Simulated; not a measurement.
Consider the substitution at a C–O bond: `C[O][Mg][Cl]` + `NC(N)=O` → `CNC(N)=O` + `[OH][Mg][Cl]`.

Calculated with an electronic-structure code (gas phase, PBE0-D4/def2-TZVP geometries, no zero-point term in ΔE). CCSD(T)/CBS adds triple-zeta CCSD(T) − MP2 to the extrapolated MP2 energy (def2 sets, frozen cores). For Mg outer-core shells are correlated without core-valence functions, which leaves a few kJ/mol of doubt a bond. One conformer a species, not always the lowest.

```json
{"species": "`C[O][Mg][Cl]`", "MP2/CBS(def2) energy (Eh)": "-774.75029"}
{"species": "`NC(N)=O`", "MP2/CBS(def2) energy (Eh)": "-225.01364"}
{"species": "`CNC(N)=O`", "MP2/CBS(def2) energy (Eh)": "-264.24610"}
{"species": "`[OH][Mg][Cl]`", "MP2/CBS(def2) energy (Eh)": "-735.53197"}
```

Task: Work out ΔE.

Result: ΔE = (-264.24610) + (-735.53197) − (-774.75029) − (-225.01364) = -0.01414 Eh = -0.38 eV. CCSD(T)/CBS gives -0.34 eV.

Largest T1 diagnostic among the species: 0.014.

The D4 term adds −0.03 eV with B3LYP and −0.02 eV with PBE0; it sums over pairs of atoms, weighted by their polarisabilities, and B3LYP, whose exchange is more repulsive, gets the larger term. In def2-TZVPP, CCSD(T) changes the Hartree–Fock value by −0.11 eV (the triples alone add −0.01 eV) and MP2 changes it by −0.16 eV.

B3LYP here is the variant with VWN-RPA as its local correlation; programs differ in this.

Wall times of runs on species here (4 to 11 atoms): PBE0-D4/def2-TZVPP single point (4 runs), 0.65 to 2.3 s each; PBE0-D4/def2-TZVP relaxation (4 runs), 6.5 to 53 s each; CCSD(T)/def2-TZVPP single point (4 runs), 2.3 s to 2.5 min each; PBE0-D4/def2-TZVP vibrational analysis (3 runs), 8.5 to 42 s each. They ran on 4 threads of Arm Neoverse V1 or Intel Xeon 6975P-C. The hosts were shared with other jobs. The program was a development build.
